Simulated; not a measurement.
Reactions of `B[SiH](C)Cl`.

Program: an electronic-structure code. Geometries: PBE0-D4/def2-TZVP. ΔE: electronic, gas phase. CCSD(T)/CBS is the MP2 limit (def2-TZVPP, def2-QZVPP) plus CCSD(T) − MP2 in def2-TZVPP, frozen cores. This one scheme is used for every species. One conformer a species, not always the lowest. Close contacts that the SMILES don't draw, and that count in the energies: Cl···B 2.18 Å in `B[SiH](N)Cl`.

(1) Order these by ΔE at CCSD(T)/CBS, lowest first. (Best estimate.)
A. `B[SiH](C)Cl` + H₂ → `B[SiH2]Cl` + CH₄
B. `B[SiH](C)Cl` + NH₃ → `B[SiH](N)Cl` + CH₄
C. `B[SiH](C)Cl` + H₂S → `B[SiH](C)S` + HCl
D. `B[SiH](C)Cl` + `N[SiH](N)N` → `B[SiH](N)Cl` + `C[SiH](N)N`
E. `B[SiH](C)Cl` + `BN` → `BN[SiH](C)Cl` + BH₃
F. `B[SiH](C)Cl` + CH₃OH → `CO[SiH](C)Cl` + BH₃
G. `B[SiH](C)Cl` + H₂ → `C[SiH2]Cl` + BH₃
H. `B[SiH](C)Cl` → `C[SiH2]BCl`

Largest T1 diagnostic: 0.012, for `BN`.

Answers

(1) F (-129.9 kJ/mol), E (-75.7 kJ/mol), B (-57.2 kJ/mol), G (-39.0 kJ/mol), A (-21.1 kJ/mol), H (-1.4 kJ/mol), D (+14.0 kJ/mol), C (+39.6 kJ/mol).

Wall times of runs on species here: PBE0-D4/def2-TZVP vibrational analysis (17 runs), 0.15 s to 5.8 min each. They ran on 2 to 4 threads of various AMD EPYC, Arm Neoverse and Intel Xeon processors (where recorded). Some shared hosts; development build.
